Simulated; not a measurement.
Results of a calculation; reference values are marked as such.
Correlation energies from several functionals, in hartree. Species: Ag+ [Kr] 4d10; No [Rn] 5f14 7s2; Rg [Rn] 5f14 6d10 7s1. Level of theory: non-relativistic Kohn-Sham, PBE, spin-polarised, spherical densities, point nucleus (a radial shooting solver on a logarithmic mesh with Libxc functionals). Every spin shell is full or empty, so the densities are truly spherical. Functionals are evaluated on that one density, not self-consistently.

functional,Ag+,No,Rg
PW92,-4.4112,-10.973,-12.087
PZ,-4.4089,-10.987,-12.103
Wigner,-2.4688,-5.5276,-6.0209
Chachiyo,-4.3520,-10.863,-11.967
PBE,-2.4568,-6.6148,-7.3495
PBEsol,-2.7794,-7.3622,-8.1628
P86,-2.7783,-7.4052,-8.2115
AM05,-4.1064,-10.394,-11.469
OP (B88),-2.2817,-5.5653,-6.1180
TPSS,-2.4586,-6.6121,-7.3429
revTPSS,-2.4879,-6.6612,-7.3933
SCAN,-2.4497,-6.6891,-7.4014
r2SCAN,-2.4629,-6.6953,-7.4001
B95,-2.9810,-8.2706,-9.1889

Cost: 3 timed runs behind this took 0.46 to 0.76 s of wall time each, on one thread (processor not recorded).
